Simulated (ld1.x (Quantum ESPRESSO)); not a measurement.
**Building the PAW potential for W (Z = 74) (PBEsol, scalar-relativistic).**

The input file (ld1.x (Quantum ESPRESSO) 7.5):

```
&input
   title='W', zed=74., rel=1, dft='PBESOL', iswitch=3,
   config='[Xe] 4f14 5d4 6s2 6p0',
   nld=3, rlderiv=3.70, eminld=-2.0, emaxld=5.0, deld=0.02
 /
 &inputp
   pseudotype=3, lpaw=.true., tm=.true., lloc=-1, rcloc=3.10,
   nlcc=.true., new_core_ps=.true., rcore=1.45,
   which_augfun='PSQ', rmatch_augfun_nc=.true.,
   file_pseudopw='W.UPF', file_wfcaegen='ae.wfc', file_wfcncgen='nc.wfc', file_beta='beta', file_chi='chi', file_wfcusgen='us.wfc'
 /
6
6S  1  0   2.00   0.00  2.30  2.85  0.0
6S  1  0   0.00  -0.10  2.30  2.85  0.0
6P  2  1   0.00   0.00  2.50  3.40  0.0
6P  2  1   0.00   3.90  2.50  3.40  0.0
5D  3  2   4.00   0.00  2.15  2.65  0.0
5D  3  2   0.00   4.75  2.15  2.65  0.0
 &test
   configts(1)='5d4 6s2 6p0'
 /
```

Command:

```bash
ld1.x < W.in > W.out
```

Output (shortened: banner, matrices, multipoles, cross overlaps and the repeated all-electron block are left out):

```
Program LD1 v.7.5
     --------------------------- All-electron run ----------------------------

     W
     scalar relativistic calculation

     atomic number is 74.00
     dft =PBESOL   lsd =0 sic =0 latt =0  beta=0.20 tr2=1.0E-14
     Exchange-correlation= PBESOL
                           (   1   4  10   8   0   0   0)
     mesh =1273 r(mesh) =  99.08072 a.u. xmin = -7.00 dx = 0.01250
     1 Ry =  13.60569312 eV, c = 137.03599908

     n l     nl                  e(Ry)          e(Ha)          e(eV)
     1 0     1S 1( 2.00)     -5106.1401     -2553.0700    -69472.5750
     2 0     2S 1( 2.00)      -881.3270      -440.6635    -11991.0646
     2 1     2P 1( 6.00)      -770.7920      -385.3960    -10487.1593
     3 0     3S 1( 2.00)      -202.9587      -101.4793     -2761.3933
     3 1     3P 1( 6.00)      -170.2322       -85.1161     -2316.1277
     4 0     4S 1( 2.00)       -41.8458       -20.9229      -569.3409
     4 1     4P 1( 6.00)       -31.1112       -15.5556      -423.2890
     3 2     3D 1(10.00)      -132.5923       -66.2962     -1804.0105
     5 0     5S 1( 2.00)        -5.8143        -2.9071       -79.1074
     5 1     5P 1( 6.00)        -3.1767        -1.5883       -43.2212
     4 2     4D 1(10.00)       -17.5123        -8.7561      -238.2667
     4 3     4F 1(14.00)        -2.4430        -1.2215       -33.2382
     5 2     5D 1( 4.00)        -0.3316        -0.1658        -4.5117
     6 0     6S 1( 2.00)        -0.4223        -0.2112        -5.7458
     6 1     6P 1( 0.00)        -0.0979        -0.0489        -1.3315

     final scf error:  2.3E-15 reached in  33 iterations

     Etot =  -32275.537659 Ry,  -16137.768830 Ha, -439131.060773 eV

     Ekin =   35567.121355 Ry,   17783.560677 Ha,  483915.338422 eV
     Encl =  -79818.466412 Ry,  -39909.233206 Ha,-1085985.559547 eV
     Eh   =   12611.683664 Ry,    6305.841832 Ha,  171590.697692 eV
     Exc  =    -635.876266 Ry,    -317.938133 Ha,   -8651.537340 eV

     normalization and overlap integrals

     s(1S/1S) =  1.000000  <r> =   0.0183  <r2> =    0.0005  r(max) =   0.0115
     s(2S/2S) =  1.000000  <r> =   0.0776  <r2> =    0.0071  r(max) =   0.0653
     s(2P/2P) =  1.000000  <r> =   0.0694  <r2> =    0.0059  r(max) =   0.0541
     s(3S/3S) =  1.000000  <r> =   0.2011  <r2> =    0.0462  r(max) =   0.1842
     s(3P/3P) =  1.000000  <r> =   0.2014  <r2> =    0.0470  r(max) =   0.1842
     s(4S/4S) =  1.000000  <r> =   0.4496  <r2> =    0.2282  r(max) =   0.4204
     s(4P/4P) =  1.000000  <r> =   0.4781  <r2> =    0.2601  r(max) =   0.4419
     s(3D/3D) =  1.000000  <r> =   0.1824  <r2> =    0.0390  r(max) =   0.1490
     s(5S/5S) =  1.000000  <r> =   1.0667  <r2> =    1.2791  r(max) =   0.9593
     s(5P/5P) =  1.000000  <r> =   1.2493  <r2> =    1.7719  r(max) =   1.0870
     s(4D/4D) =  1.000000  <r> =   0.5115  <r2> =    0.3032  r(max) =   0.4531
     s(4F/4F) =  1.000000  <r> =   0.6078  <r2> =    0.4646  r(max) =   0.4310
     s(5D/5D) =  1.000000  <r> =   2.0716  <r2> =    5.2601  r(max) =   1.4858
     s(6S/6S) =  1.000000  <r> =   3.1621  <r2> =   11.4190  r(max) =   2.6404
     s(6P/6P) =  1.000000  <r> =   4.7859  <r2> =   27.0086  r(max) =   3.7004

     ------------------------ End of All-electron run ------------------------

     --------------------- Generating PAW atomic setup --------------------

      Generating local potential from pseudized AE potential:
      Matching radius rcloc =   3.1000

      Local pseudo, rcloc= 3.068 Estimated cut-off energy=     2.62 Ry

      Computing core charge for nlcc:

       r > 1.47 : true rho core
      Core charge pseudized with two Bessel functions
      Integrated core pseudo-charge :  16.69
      Wfc-us  6S rcutus= 2.846  Estimated cut-off energy=     5.63 Ry
      Wfc-us  6S rcutus= 2.846  Estimated cut-off energy=     6.17 Ry
      Wfc-us  6P rcutus= 3.390  Estimated cut-off energy=     6.40 Ry
      Wfc-us  6P rcutus= 3.390  Estimated cut-off energy=     6.64 Ry
      Wfc-us  5D rcutus= 2.640  Estimated cut-off energy=    16.72 Ry
      Wfc-us  5D rcutus= 2.640  Estimated cut-off energy=    19.12 Ry

     Required augmentation: PSQ   radius:    3.400000

     Q pseudized with Bessel functions
     Expected ecutrho=      90.3084 due to l1=  2   l2=  2

     Estimated PAW energy = -644.854978 Ryd

     ------------------- End of pseudopotential generation -------------------

     Computing logarithmic derivative in   3.67739
     Computing logarithmic derivative in   3.67739
     Computing the partial wave expansion
     R is outside the sphere for l=    0 j= 0.00
     R is outside the sphere for l=    0 j= 0.00
     R is outside the sphere for l=    1 j= 0.00
     R is outside the sphere for l=    1 j= 0.00
     R is outside the sphere for l=    2 j= 0.00
     R is outside the sphere for l=    2 j= 0.00

     ---------------------- Testing the pseudopotential ----------------------

     W
     scalar relativistic calculation

     atomic number is 74.00   valence charge is  6.00
     dft = SLA  PW   PSX  PSC   lsd =0 sic =0 latt =0  beta=0.20 tr2=1.0E-14
     mesh =1273 r(mesh) =  99.08072 xmin = -7.00 dx = 0.01250

     n l     nl             e AE (Ry)        e PS (Ry)    De AE-PS (Ry)
     3 2     5D   1( 4.00)       -0.33160       -0.33160        0.00000
     1 0     6S   1( 2.00)       -0.42231       -0.42231        0.00000
     2 1     6P   1( 0.00)       -0.09787       -0.09787        0.00000

     eps = 8.3E-16  iter =  3

     Etot =  -32275.537659 Ry,  -16137.768830 Ha, -439131.060773 eV
     Etotps =  -644.854981 Ry,    -322.427490 Ha,   -8773.698974 eV

     Ekin =      44.278644 Ry,      22.139322 Ha,     602.441638 eV
     Encl =     -66.774089 Ry,     -33.387044 Ha,    -908.507757 eV
     Ehrt =      13.516729 Ry,       6.758364 Ha,     183.904463 eV
     Ecxc =    -635.876264 Ry,    -317.938132 Ha,   -8651.537318 eV
     (Ecc =     -29.559019 Ry,     -14.779509 Ha,    -402.170936 eV)

     ---------------------- End of pseudopotential test ----------------------
```

Generation and configuration tests took about 2.3 s on one core of a shared server CPU.

Transferability test of the new file with ld1.x, input:

```
&input
   title='W', zed=74., rel=1, dft='PBESOL', iswitch=2,
   config='[Xe] 4f14 5d4 6s2 6p0'
 /
 &test
   file_pseudo='W.UPF', nconf=8,
   configts(1)='5d4 6s2 6p0',
   configts(2)='5d4 6s1 6p0',
   configts(3)='5d4 6s0 6p0',
   configts(4)='5d3 6s0 6p0',
   configts(5)='5d4.5 6s1.5 6p0',
   configts(6)='5d3 6s2 6p0',
   configts(7)='5d2 6s0 6p0',
   configts(8)='5d5 6s1 6p0'
 /
```

```bash
ld1.x < W.test.in > W.test.out
```

Pseudopotential blocks of its output, shortened (energy terms left out):

```
     ---------------------- Testing the pseudopotential ----------------------

     n l     nl             e AE (Ry)        e PS (Ry)    De AE-PS (Ry)
     3 2     5D   1( 4.00)       -0.33160       -0.33160        0.00000
     1 0     6S   1( 2.00)       -0.42231       -0.42231        0.00000
     2 1     6P   1( 0.00)       -0.09787       -0.09787        0.00000

     eps = 7.2E-16  iter =  3

     Etot =  -32275.537659 Ry,  -16137.768830 Ha, -439131.060774 eV
     Etotps =  -644.854981 Ry,    -322.427490 Ha,   -8773.698974 eV

     ---------------------- End of pseudopotential test ----------------------

          ---------------------- Testing the pseudopotential ----------------------

     n l     nl             e AE (Ry)        e PS (Ry)    De AE-PS (Ry)
     3 2     5D   1( 4.00)       -0.86540       -0.86739        0.00198
     1 0     6S   1( 1.00)       -0.89848       -0.89973        0.00126
     2 1     6P   1( 0.00)       -0.49824       -0.49900        0.00076

     eps = 1.8E-16  iter =  9

     Etot =  -32274.881712 Ry,  -16137.440856 Ha, -439122.136149 eV
     Etotps =  -644.198286 Ry,    -322.099143 Ha,   -8764.764189 eV
     dEtot_ae =       0.655948 Ry
     dEtot_ps =       0.656695 Ry,   Delta E=      -0.000747 Ry

     ---------------------- End of pseudopotential test ----------------------

          ---------------------- Testing the pseudopotential ----------------------

     n l     nl             e AE (Ry)        e PS (Ry)    De AE-PS (Ry)
     3 2     5D   1( 4.00)       -1.46302       -1.47033        0.00731  !
     1 0     6S   1( 0.00)       -1.41469       -1.41962        0.00492
     2 1     6P   1( 0.00)       -0.94600       -0.94995        0.00395

     eps = 8.7E-15  iter =  7

     Etot =  -32273.728137 Ry,  -16136.864069 Ha, -439106.440969 eV
     Etotps =  -643.041504 Ry,    -321.520752 Ha,   -8749.025373 eV
     dEtot_ae =       1.809522 Ry
     dEtot_ps =       1.813476 Ry,   Delta E=      -0.003954 Ry

     ---------------------- End of pseudopotential test ----------------------

          ---------------------- Testing the pseudopotential ----------------------

     n l     nl             e AE (Ry)        e PS (Ry)    De AE-PS (Ry)
     3 2     5D   1( 3.00)       -2.28777       -2.31747        0.02970  !
     1 0     6S   1( 0.00)       -2.07446       -2.09080        0.01635  !
     2 1     6P   1( 0.00)       -1.51670       -1.53166        0.01496  !

     eps = 2.8E-15  iter = 11

     Etot =  -32271.861003 Ry,  -16135.930502 Ha, -439081.037319 eV
     Etotps =  -641.156548 Ry,    -320.578274 Ha,   -8723.379233 eV
     dEtot_ae =       3.676656 Ry
     dEtot_ps =       3.698433 Ry,   Delta E=      -0.021777 Ry

     ---------------------- End of pseudopotential test ----------------------

          ---------------------- Testing the pseudopotential ----------------------

     n l     nl             e AE (Ry)        e PS (Ry)    De AE-PS (Ry)
     3 2     5D   1( 4.50)       -0.28611       -0.28401       -0.00211
     1 0     6S   1( 1.50)       -0.40029       -0.40033        0.00004
     2 1     6P   1( 0.00)       -0.08884       -0.08922        0.00038

     eps = 1.8E-15  iter =  9

     Etot =  -32275.486470 Ry,  -16137.743235 Ha, -439130.364305 eV
     Etotps =  -644.803101 Ry,    -322.401551 Ha,   -8772.993119 eV
     dEtot_ae =       0.051189 Ry
     dEtot_ps =       0.051879 Ry,   Delta E=      -0.000690 Ry

     ---------------------- End of pseudopotential test ----------------------

          ---------------------- Testing the pseudopotential ----------------------

     n l     nl             e AE (Ry)        e PS (Ry)    De AE-PS (Ry)
     3 2     5D   1( 3.00)       -0.99568       -1.00569        0.01002  !
     1 0     6S   1( 2.00)       -0.96921       -0.97219        0.00298
     2 1     6P   1( 0.00)       -0.54250       -0.54395        0.00145

     eps = 3.9E-15  iter =  9

     Etot =  -32274.885480 Ry,  -16137.442740 Ha, -439122.187418 eV
     Etotps =  -644.198506 Ry,    -322.099253 Ha,   -8764.767183 eV
     dEtot_ae =       0.652180 Ry
     dEtot_ps =       0.656474 Ry,   Delta E=      -0.004295 Ry

     ---------------------- End of pseudopotential test ----------------------

          ---------------------- Testing the pseudopotential ----------------------

     n l     nl             e AE (Ry)        e PS (Ry)    De AE-PS (Ry)
     3 2     5D   1( 2.00)       -3.19842       -3.26492        0.06650  !
     1 0     6S   1( 0.00)       -2.79641       -2.83505        0.03863  !
     2 1     6P   1( 0.00)       -2.15348       -2.19119        0.03772  !

     eps = 4.6E-17  iter =  7

     Etot =  -32269.124898 Ry,  -16134.562449 Ha, -439043.810706 eV
     Etotps =  -638.373161 Ry,    -319.186581 Ha,   -8685.509328 eV
     dEtot_ae =       6.412762 Ry
     dEtot_ps =       6.481819 Ry,   Delta E=      -0.069058 Ry

     ---------------------- End of pseudopotential test ----------------------
```

The test run then stopped with an error in new_paw_hamiltonian: “negative rho”.
